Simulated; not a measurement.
## Nudged elastic band run: ClFH$_{2}$OSi$_{2}$

Input:

```yaml
crystal:
  periodic: [false, false, false]
  atoms:
    - { symbol: F, position_ang: [-1.863114, -0.605974, 0.481387] }
    - { symbol: Si, position_ang: [-0.612322, -0.213916, 1.470881] }
    - { symbol: O, position_ang: [0.8327, -0.537563, 0.658127] }
    - { symbol: Si, position_ang: [1.252534, 0.025032, -0.882399] }
    - { symbol: Cl, position_ang: [0.67813, -1.339023, -2.345782] }
    - { symbol: H, position_ang: [-0.72681, 1.282732, 1.716155] }
    - { symbol: H, position_ang: [0.500082, 1.320812, -1.144069] }
magnetization:
  spin_polarized: true
basis:
  gaussian: { orbitals: def2-SVP }
hamiltonian:
  xc: pbe
  dispersion: d4
neb:
  order_check: false
  images: 5
  f_tol: 0.03
  max_iterations: 60
  final_atoms:
    - { symbol: F, position_ang: [-1.31963812, -1.2612227, 0.91734364] }
    - { symbol: Si, position_ang: [-0.67680701, 0.20058024, 1.32257361] }
    - { symbol: O, position_ang: [0.97432987, -0.06737361, 0.43672854] }
    - { symbol: Si, position_ang: [0.4534523, 0.77321752, -1.19509114] }
    - { symbol: Cl, position_ang: [-0.21797666, -0.97621199, -2.17489537] }
    - { symbol: H, position_ang: [-0.94024524, 1.00210205, -0.21643948] }
    - { symbol: H, position_ang: [1.78808487, 0.2610085, 0.86408021] }
  initial_path:
    images:
      - { positions_ang: [[-1.863114, -0.605974, 0.481387], [-0.612322, -0.213916, 1.470881], [0.8327, -0.537563, 0.658127], [1.252534, 0.025032, -0.882399], [0.67813, -1.339023, -2.345782], [-0.72681, 1.282732, 1.716155], [0.500082, 1.320812, -1.144069]] }
      - { positions_ang: [[-1.79654731, -0.73464579, 0.54204315], [-0.58389769, -0.15940298, 1.39101366], [0.79686778, -0.41583734, 0.55259865], [1.21718211, 0.079683, -0.97167461], [0.55080789, -1.35138854, -2.32824773], [-0.81251332, 1.31566961, 1.57740762], [0.68930054, 1.19802205, -0.80884073]] }
      - { positions_ang: [[-1.72998061, -0.86331758, 0.60269929], [-0.55547338, -0.10488996, 1.31114632], [0.76103556, -0.29411167, 0.4470703], [1.18183022, 0.13433399, -1.06095023], [0.42348577, -1.36375408, -2.31071346], [-0.89821663, 1.34860721, 1.43866025], [0.87851907, 1.0752321, -0.47361246]] }
      - { positions_ang: [[-1.66341392, -0.99198938, 0.66335544], [-0.52704906, -0.05037694, 1.23127898], [0.72520334, -0.17238601, 0.34154194], [1.14647833, 0.18898499, -1.15022584], [0.29616366, -1.37611962, -2.2931792], [-0.98391995, 1.38154482, 1.29991287], [1.06773761, 0.95244215, -0.13838419]] }
      - { positions_ang: [[-1.54882199, -1.08173382, 0.74801817], [-0.57696838, 0.03327545, 1.26171052], [0.80824552, -0.13738188, 0.37327081], [0.91546965, 0.38372916, -1.16518094], [0.12478355, -1.24281708, -2.25375125], [-0.96936171, 1.2550639, 0.79446209], [1.30785336, 0.72196426, 0.19577061]] }
      - { positions_ang: [[-1.43423005, -1.17147826, 0.8326809], [-0.6268877, 0.11692784, 1.29214207], [0.89128769, -0.10237775, 0.40499967], [0.68446097, 0.57847334, -1.18013604], [-0.04659655, -1.10951454, -2.21432331], [-0.95480348, 1.12858297, 0.2890113], [1.54796912, 0.49148638, 0.52992541]] }
      - { positions_ang: [[-1.31963812, -1.2612227, 0.91734364], [-0.67680701, 0.20058024, 1.32257361], [0.97432987, -0.06737361, 0.43672854], [0.4534523, 0.77321752, -1.19509114], [-0.21797666, -0.97621199, -2.17489537], [-0.94024524, 1.00210205, -0.21643948], [1.78808487, 0.2610085, 0.86408021]] }
```

Command:

```bash
$ dft run input.yaml --threads 2 --pin off --max-ram 3072MiB --backend cpu --events-out ev --progress --plain --runs-dir out
```

Output, in part (warnings, iteration lines):

```
NEB end point (image 0): max|allowed force component| = 5.695e-3 eV/Å (the criterion of neb.relax_end_points is 1.000e-2)
NEB end point (image 6): max|allowed force component| = 5.622e-3 eV/Å (the criterion of neb.relax_end_points is 1.000e-2)
NEB iter   1: max|band force component| = 1.245e1 eV/Å  barrier→ = 5.1978 eV  barrier← = 5.5707 eV  Δτ_max = 0.2000 Å  (762 SCF iters)
NEB iter   2: max|band force component| = 5.185e0 eV/Å  barrier→ = 3.3355 eV  barrier← = 3.7084 eV  Δτ_max = 0.1990 Å  (250 SCF iters)
NEB iter   3: max|band force component| = 2.121e0 eV/Å  barrier→ = 2.4311 eV  barrier← = 2.8040 eV  Δτ_max = 0.2000 Å  (188 SCF iters)
NEB iter   4: max|band force component| = 7.474e-1 eV/Å  barrier→ = 1.8227 eV  barrier← = 2.1956 eV  Δτ_max = 0.2000 Å  (182 SCF iters)
NEB iter   5: max|band force component| = 9.450e-1 eV/Å  barrier→ = 1.2943 eV  barrier← = 1.6672 eV  Δτ_max = 0.0982 Å  (181 SCF iters)
NEB iter   6: max|band force component| = 5.572e-1 eV/Å  barrier→ = 1.1904 eV  barrier← = 1.5634 eV  Δτ_max = 0.0984 Å  (170 SCF iters)
NEB iter   7: max|band force component| = 1.703e0 eV/Å  barrier→ = 1.2420 eV  barrier← = 1.6150 eV  CI = image 3  Δτ_max = 0.1058 Å  (174 SCF iters)
NEB iter   8: max|band force component| = 2.218e0 eV/Å  barrier→ = 1.7186 eV  barrier← = 2.0915 eV  CI = image 3  Δτ_max = 0.2000 Å  (174 SCF iters)
NEB iter   9: max|band force component| = 1.744e0 eV/Å  barrier→ = 2.3334 eV  barrier← = 2.7063 eV  CI = image 3  Δτ_max = 0.2000 Å  (181 SCF iters)
NEB iter  10: max|band force component| = 1.232e0 eV/Å  barrier→ = 2.3541 eV  barrier← = 2.7270 eV  CI = image 3  Δτ_max = 0.1006 Å  (183 SCF iters)
NEB iter  11: max|band force component| = 6.513e-1 eV/Å  barrier→ = 2.3039 eV  barrier← = 2.6768 eV  CI = image 3  Δτ_max = 0.1001 Å  (173 SCF iters)
NEB iter  12: max|band force component| = 5.829e-1 eV/Å  barrier→ = 2.1836 eV  barrier← = 2.5566 eV  CI = image 3  Δτ_max = 0.1982 Å  (174 SCF iters)
NEB iter  13: max|band force component| = 3.730e-1 eV/Å  barrier→ = 1.9746 eV  barrier← = 2.3476 eV  CI = image 3  Δτ_max = 0.2000 Å  (183 SCF iters)
NEB iter  14: max|band force component| = 4.829e-1 eV/Å  barrier→ = 1.8620 eV  barrier← = 2.2350 eV  CI = image 3  Δτ_max = 0.1001 Å  (181 SCF iters)
NEB iter  15: max|band force component| = 2.527e-1 eV/Å  barrier→ = 1.8263 eV  barrier← = 2.1993 eV  CI = image 3  Δτ_max = 0.0997 Å  (183 SCF iters)
NEB iter  16: max|band force component| = 2.125e-1 eV/Å  barrier→ = 1.8014 eV  barrier← = 2.1743 eV  CI = image 3  Δτ_max = 0.0998 Å  (180 SCF iters)
NEB iter  17: max|band force component| = 2.323e-1 eV/Å  barrier→ = 1.7804 eV  barrier← = 2.1534 eV  CI = image 3  Δτ_max = 0.0996 Å  (210 SCF iters)
NEB iter  18: max|band force component| = 2.427e-1 eV/Å  barrier→ = 1.7591 eV  barrier← = 2.1320 eV  CI = image 3  Δτ_max = 0.1980 Å  (234 SCF iters)
NEB iter  19: max|band force component| = 2.500e-1 eV/Å  barrier→ = 1.7117 eV  barrier← = 2.0846 eV  CI = image 3  Δτ_max = 0.2000 Å  (268 SCF iters)
NEB iter  20: max|band force component| = 6.064e-1 eV/Å  barrier→ = 1.6647 eV  barrier← = 2.0376 eV  CI = image 3  Δτ_max = 0.1010 Å  (250 SCF iters)
NEB iter  21: max|band force component| = 2.770e-1 eV/Å  barrier→ = 1.6456 eV  barrier← = 2.0186 eV  CI = image 3  Δτ_max = 0.1989 Å  (182 SCF iters)
NEB iter  22: max|band force component| = 2.040e-1 eV/Å  barrier→ = 1.6297 eV  barrier← = 2.0026 eV  CI = image 3  Δτ_max = 0.1976 Å  (194 SCF iters)
NEB iter  23: max|band force component| = 2.370e-1 eV/Å  barrier→ = 1.6274 eV  barrier← = 2.0003 eV  CI = image 3  Δτ_max = 0.0981 Å  (192 SCF iters)
NEB iter  24: max|band force component| = 3.572e-1 eV/Å  barrier→ = 1.6260 eV  barrier← = 1.9989 eV  CI = image 3  Δτ_max = 0.0500 Å  (188 SCF iters)
NEB iter  25: max|band force component| = 2.468e-1 eV/Å  barrier→ = 1.6252 eV  barrier← = 1.9981 eV  CI = image 3  Δτ_max = 0.0500 Å  (183 SCF iters)
NEB iter  26: max|band force component| = 1.361e-1 eV/Å  barrier→ = 1.6248 eV  barrier← = 1.9977 eV  CI = image 3  Δτ_max = 0.0999 Å  (190 SCF iters)
NEB iter  27: max|band force component| = 8.182e-2 eV/Å  barrier→ = 1.6247 eV  barrier← = 1.9976 eV  CI = image 3  Δτ_max = 0.1000 Å  (188 SCF iters)
NEB iter  28: max|band force component| = 8.121e-2 eV/Å  barrier→ = 1.6247 eV  barrier← = 1.9976 eV  CI = image 3  Δτ_max = 0.0500 Å  (179 SCF iters)
NEB iter  29: max|band force component| = 1.021e-1 eV/Å  barrier→ = 1.6247 eV  barrier← = 1.9976 eV  CI = image 3  Δτ_max = 0.0250 Å  (181 SCF iters)
NEB iter  30: max|band force component| = 6.863e-2 eV/Å  barrier→ = 1.6247 eV  barrier← = 1.9976 eV  CI = image 3  Δτ_max = 0.0250 Å  (184 SCF iters)
NEB iter  31: max|band force component| = 6.034e-2 eV/Å  barrier→ = 1.6247 eV  barrier← = 1.9976 eV  CI = image 3  Δτ_max = 0.0250 Å  (176 SCF iters)
NEB iter  32: max|band force component| = 5.257e-2 eV/Å  barrier→ = 1.6247 eV  barrier← = 1.9976 eV  CI = image 3  Δτ_max = 0.0250 Å  (177 SCF iters)
NEB iter  33: max|band force component| = 6.883e-2 eV/Å  barrier→ = 1.6247 eV  barrier← = 1.9976 eV  CI = image 3  Δτ_max = 0.0250 Å  (175 SCF iters)
NEB iter  34: max|band force component| = 8.811e-2 eV/Å  barrier→ = 1.6247 eV  barrier← = 1.9976 eV  CI = image 3  Δτ_max = 0.0500 Å  (176 SCF iters)
NEB iter  35: max|band force component| = 1.339e-1 eV/Å  barrier→ = 1.6247 eV  barrier← = 1.9976 eV  CI = image 3  Δτ_max = 0.1003 Å  (179 SCF iters)
NEB iter  36: max|band force component| = 2.450e-1 eV/Å  barrier→ = 1.6247 eV  barrier← = 1.9976 eV  CI = image 3  Δτ_max = 0.1016 Å  (183 SCF iters)
NEB iter  37: max|band force component| = 3.708e-1 eV/Å  barrier→ = 1.6247 eV  barrier← = 1.9976 eV  CI = image 3  Δτ_max = 0.0995 Å  (177 SCF iters)
NEB iter  38: max|band force component| = 5.033e-1 eV/Å  barrier→ = 1.6247 eV  barrier← = 1.9976 eV  CI = image 3  Δτ_max = 0.2000 Å  (173 SCF iters)
NEB iter  39: max|band force component| = 4.873e-1 eV/Å  barrier→ = 1.6247 eV  barrier← = 1.9976 eV  CI = image 3  Δτ_max = 0.1993 Å  (182 SCF iters)
NEB iter  40: max|band force component| = 2.114e0 eV/Å  barrier→ = 1.6247 eV  barrier← = 1.9976 eV  CI = image 3  Δτ_max = 0.0988 Å  (186 SCF iters)
NEB iter  41: max|band force component| = 4.674e-1 eV/Å  barrier→ = 1.6247 eV  barrier← = 1.9976 eV  CI = image 3  Δτ_max = 0.0587 Å  (171 SCF iters)
NEB iter  42: max|band force component| = 2.677e-1 eV/Å  barrier→ = 1.6247 eV  barrier← = 1.9976 eV  CI = image 3  Δτ_max = 0.1693 Å  (168 SCF iters)
NEB iter  43: max|band force component| = 4.332e-1 eV/Å  barrier→ = 1.6247 eV  barrier← = 1.9976 eV  CI = image 3  Δτ_max = 0.0851 Å  (162 SCF iters)
NEB iter  44: max|band force component| = 1.090e-1 eV/Å  barrier→ = 1.6247 eV  barrier← = 1.9976 eV  CI = image 3  Δτ_max = 0.1487 Å  (165 SCF iters)
NEB iter  45: max|band force component| = 1.045e-1 eV/Å  barrier→ = 1.6247 eV  barrier← = 1.9976 eV  CI = image 3  Δτ_max = 0.1624 Å  (172 SCF iters)
NEB iter  46: max|band force component| = 2.657e-1 eV/Å  barrier→ = 1.6247 eV  barrier← = 1.9976 eV  CI = image 3  Δτ_max = 0.0841 Å  (164 SCF iters)
NEB iter  47: max|band force component| = 3.326e-1 eV/Å  barrier→ = 1.6247 eV  barrier← = 1.9976 eV  CI = image 3  Δτ_max = 0.0849 Å  (163 SCF iters)
NEB iter  48: max|band force component| = 5.100e-1 eV/Å  barrier→ = 1.6247 eV  barrier← = 1.9976 eV  CI = image 3  Δτ_max = 0.1560 Å  (164 SCF iters)
NEB iter  49: max|band force component| = 3.903e-1 eV/Å  barrier→ = 1.6247 eV  barrier← = 1.9976 eV  CI = image 3  Δτ_max = 0.1701 Å  (164 SCF iters)
NEB iter  50: max|band force component| = 2.546e-1 eV/Å  barrier→ = 1.6247 eV  barrier← = 1.9976 eV  CI = image 3  Δτ_max = 0.1691 Å  (167 SCF iters)
NEB iter  51: max|band force component| = 3.614e-1 eV/Å  barrier→ = 1.6247 eV  barrier← = 1.9976 eV  CI = image 3  Δτ_max = 0.0773 Å  (150 SCF iters)
NEB iter  52: max|band force component| = 3.169e-1 eV/Å  barrier→ = 1.6247 eV  barrier← = 1.9976 eV  CI = image 3  Δτ_max = 0.0842 Å  (160 SCF iters)
NEB iter  53: max|band force component| = 1.620e-1 eV/Å  barrier→ = 1.6247 eV  barrier← = 1.9976 eV  CI = image 3  Δτ_max = 0.0852 Å  (162 SCF iters)
NEB iter  54: max|band force component| = 9.943e-2 eV/Å  barrier→ = 1.6247 eV  barrier← = 1.9976 eV  CI = image 3  Δτ_max = 0.1687 Å  (163 SCF iters)
NEB iter  55: max|band force component| = 2.243e-1 eV/Å  barrier→ = 1.6247 eV  barrier← = 1.9976 eV  CI = image 3  Δτ_max = 0.0870 Å  (170 SCF iters)
NEB iter  56: max|band force component| = 1.772e-1 eV/Å  barrier→ = 1.6247 eV  barrier← = 1.9976 eV  CI = image 3  Δτ_max = 0.0849 Å  (158 SCF iters)
NEB iter  57: max|band force component| = 8.824e-2 eV/Å  barrier→ = 1.6247 eV  barrier← = 1.9976 eV  CI = image 3  Δτ_max = 0.1128 Å  (147 SCF iters)
NEB iter  58: max|band force component| = 1.590e-1 eV/Å  barrier→ = 1.6247 eV  barrier← = 1.9976 eV  CI = image 3  Δτ_max = 0.0553 Å  (145 SCF iters)
NEB iter  59: max|band force component| = 1.116e-1 eV/Å  barrier→ = 1.6247 eV  barrier← = 1.9976 eV  CI = image 3  Δτ_max = 0.0549 Å  (144 SCF iters)
NEB iter  60: max|band force component| = 6.163e-2 eV/Å  barrier→ = 1.6247 eV  barrier← = 1.9976 eV  CI = image 3  Δτ_max = 0.0550 Å  (147 SCF iters)
Error: NEB band did not converge after 60 iterations: max|band force component| = 6.16e-2 eV/Å (threshold 3.0e-2); raise `neb.max_iterations` in a new run, which can start from the last band evaluated (`neb.initial_path`, with `crystal.atoms` and `neb.final_atoms` set to its first and last images), …
```

It did not converge within its limit. The band didn't meet its force threshold, so its energies are provisional: the largest band force was still 0.06 eV/Å, and over the last iterations the top stayed at 1.62 eV. Neighbouring images lie up to 2.3 Å apart, so the band is torn or far too coarse.

Final band (atoms are numbered from 1 in the order of the input):

```tsv
image	path coordinate (Å)	energy (eV)	Si4–H7 (Å)	O3–H7 (Å)
0	0.00	0.00	1.52	2.61
1	0.83	0.01	1.52	2.61
2	1.66	0.22	1.50	2.26
3	2.50	1.62	1.73	1.30
4	4.78	0.09	2.33	0.98
5	7.06	-0.03	2.42	0.99
6	9.34	-0.37	2.51	0.98
```

Run time: 10 min on 2 threads of Intel(R) Xeon(R) Platinum 8488C (Sapphire Rapids) (shared host), peak memory 0.23 GiB.
